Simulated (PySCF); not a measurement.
Mayer bond orders and bond lengths

Compound: C₅H₈N₂OS.
SMILES with atom numbers: `[CH3:1][CH2:2][O:3][CH2:4][c:5]1[n:6][cH:7][s:8][n:9]1` (hydrogens: H10, H11, H12 on C1; H13, H14 on C2; H15, H16 on C4; H17 on C7)

Structure used (GFN2-xTB), in Å, numbered top down from 1:
```
atom  x, y, z in Å
C1    -2.6562    0.7280    0.6249
C2    -1.4896   -0.2373    0.4967
O3    -0.9501   -0.1110   -0.8066
C4     0.1876   -0.8991   -1.0422
C5     1.4164   -0.3428   -0.3853
N6     2.3910    0.2320   -1.1265
C7     3.3216    0.6732   -0.3532
S8     2.9803    0.3702    1.3153
N9     1.5774   -0.3558    0.9130
H10   -3.4075    0.5028   -0.1268
H11   -3.0996    0.6436    1.6130
H12   -2.3108    1.7467    0.4731
H13   -0.7195   -0.0144    1.2476
H14   -1.8267   -1.2745    0.6525
H15    0.3468   -0.8901   -2.1223
H16    0.0242   -1.9308   -0.6946
H17    4.2078    1.1714   -0.6883
```

Bond orders from the PBE0/pcSseg-1 density (PySCF). Geometry: GFN2-xTB, one conformer, isolated molecule.

Where do the orders between heavy atoms depart from those drawn in the SMILES?

The largest departure is 0.309, at S8–N9 (drawn aromatic, 1.191) and C7–S8 (drawn aromatic, 1.194), counting aromatic bonds as 1.5. The bonds drawn aromatic range from 1.19 to 1.65.

Set the Mayer orders of the bonds beside their lengths.

```tsv
bond	drawn as	length (Å)	Mayer order
C1–C2	single	1.520	1.071
C2–O3	single	1.416	0.900
O3–C4	single	1.404	0.969
C4–C5	single	1.500	0.959
C5–N6	aromatic	1.353	1.302
N6–C7	aromatic	1.288	1.646
C7–S8	aromatic	1.730	1.194
S8–N9	aromatic	1.630	1.191
N9–C5	aromatic	1.308	1.546
C1–H10	single	1.086	0.964
C1–H11	single	1.086	0.962
C1–H12	single	1.086	0.964
C2–H13	single	1.098	0.928
C2–H14	single	1.102	0.943
C4–H15	single	1.092	0.948
C4–H16	single	1.101	0.936
C7–H17	single	1.070	0.951
```

By pair of heavy elements: C–C: lowest C4–C5 (0.959, 1.500 Å), highest C1–C2 (1.071, 1.520 Å); in 1 of the 1 pairs the longer bond (by over 0.003 Å) has the higher order (by 0.02 or more). C–O: lowest C2–O3 (0.900, 1.416 Å), highest O3–C4 (0.969, 1.404 Å). C–N: lowest C5–N6 (1.302, 1.353 Å), highest N6–C7 (1.646, 1.288 Å).

Sum the orders of all bonds at each heavy atom with more than one neighbour and set the sums beside the valence in the SMILES.

C1 3.961 (drawn 4), C2 3.842 (drawn 4), O3 1.869 (drawn 2), C4 3.812 (drawn 4), C5 3.807 (drawn 4), N6 2.948 (drawn 3), C7 3.791 (drawn 4), S8 2.385 (drawn 2), N9 2.737 (drawn 3). Orders between atoms that aren't bonded are not in these sums.

Mayer orders depend on the basis set.

The PBE0/pcSseg-1 NMR shielding run behind this (17 atoms in its input) took 54 s of wall time on one thread of Intel Xeon Platinum 8259CL, with a peak memory of 0.88 GiB. The host was shared with other jobs.
